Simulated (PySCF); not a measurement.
## Removing the step error of a finite difference

System: ammonia (H3N), singlet, at a GFN2-xTB geometry, atoms displaced at random by about 0.03 Å a coordinate. Level: R2SCAN/def2-TZVP, gradient in PySCF. Sums are taken with unrounded values, so a last digit can differ.

Central differences of the energy along x of atom 3 gave a gradient component of -0.073823 Eh/bohr at step 0.05 and -0.079488 Eh/bohr at step 0.2 (atomic units).

Question: Extrapolate to zero step.

Answer: The leading error of a symmetric difference goes as h², so A(h) = A0 + c h². Then c = (-0.079488 - (-0.073823))/(0.2² - 0.05²) = -0.151 (atomic units) and A0 = -0.073823 - c × 0.05² = -0.073445 Eh/bohr. The analytic value from the same program and level (with grid response) is -0.073442 Eh/bohr: the smaller step missed it by -0.000381, the extrapolation by -0.000004.
